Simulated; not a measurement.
Results of a calculation; reference values are marked as such.
Problem. Fm3.25+, configuration [Hg] 5f(up 5.5, down 5.5) 6p(up 3, down 2.75) (fractional occupations, a model configuration). Level of theory: scalar-relativistic Kohn-Sham, PBEsol, spin-polarised, spherical densities, finite nucleus; Fermi nuclear charge, rms radius 5.89 fm (estimated from 0.836 A^(1/3) + 0.57 fm) (a radial shooting solver on a logarithmic mesh with Libxc functionals). Some entries of the table are withheld. Estimate them.

| orbital | occ. | eigenvalue (hartree) | <1/r> (bohr^-1) | <r^2> (bohr^2) |
|---|---|---|---|---|
| 1s up | 1 | -5238.596 | 143.7 | 0.0002051 |
| 1s down | 1 | -5238.595 | 143.7 | 0.0002051 |
| 2s up | 1 | -1013.343 | 33.94 | 0.003028 |
| 2s down | 1 | -1013.343 | 33.94 | 0.003028 |
| 2p up | 3 | -815.0161 | 26.91 | 0.002845 |
| 2p down | 3 | -815.0157 | 26.91 | 0.002845 |
| 3s up | 1 | -263.4088 | 12.40 | 0.01944 |
| 3s down | 1 | -263.4086 | 12.40 | 0.01944 |
| 3p up | 3 | -209.3849 | 10.45 | 0.02162 |
| 3p down | 3 | -209.3847 | 10.45 | 0.02162 |
| 3d up | 5 | -168.3556 | 9.592 | 0.01815 |
| 3d down | 5 | -168.3554 | 9.592 | 0.01815 |
| 4s up | 1 | -71.12501 | 5.435 | 0.08813 |
| 4s down | 1 | -71.12460 | 5.435 | 0.08813 |
| 4p up | 3 | -53.53688 | 4.665 | 0.1054 |
| 4p down | 3 | -53.53645 | 4.665 | 0.1054 |
| 4d up | 5 | -37.90941 | 4.208 | 0.1140 |
| 4d down | 5 | -37.90894 | 4.208 | 0.1140 |
| 4f up | 7 | -22.10058 | 3.869 | 0.1078 |
| 4f down | 7 | -22.10013 | 3.869 | 0.1078 |
| 5s up | 1 | -17.29148 | 2.519 | 0.3588 |
| 5s down | 1 | -17.29061 | 2.519 | 0.3588 |
| 5p up | 3 | -11.63988 | 2.138 | 0.4638 |
| 5p down | 3 | -11.63909 | 2.138 | 0.4637 |
| 5d up | 5 | -6.28308 | 1.797 | 0.6249 |
| 5d down | 5 | -6.28192 | 1.797 | 0.6247 |
| 6s up | 1 | -3.41558 | 1.075 | 1.706 |
| 6s down | 1 | -3.40988 | 1.075 | 1.705 |
| 6p up | 3 | -2.07855 | (1) | 2.656 |
| 6p down | 2.75 | -2.07179 | (2) | 2.658 |
| 5f up | 5.5 | (3) | 1.254 | 1.343 |
| 5f down | 5.5 | (4) | 1.255 | 1.340 |

Solution. 
(1) 6p up <1/r> (bohr^-1): 0.8384
(2) 6p down <1/r> (bohr^-1): 0.8384
(3) 5f up eigenvalue (hartree): -1.41351
(4) 5f down eigenvalue (hartree): -1.41009

The run behind this needed 0.44 s of wall time on one thread (processor not recorded).
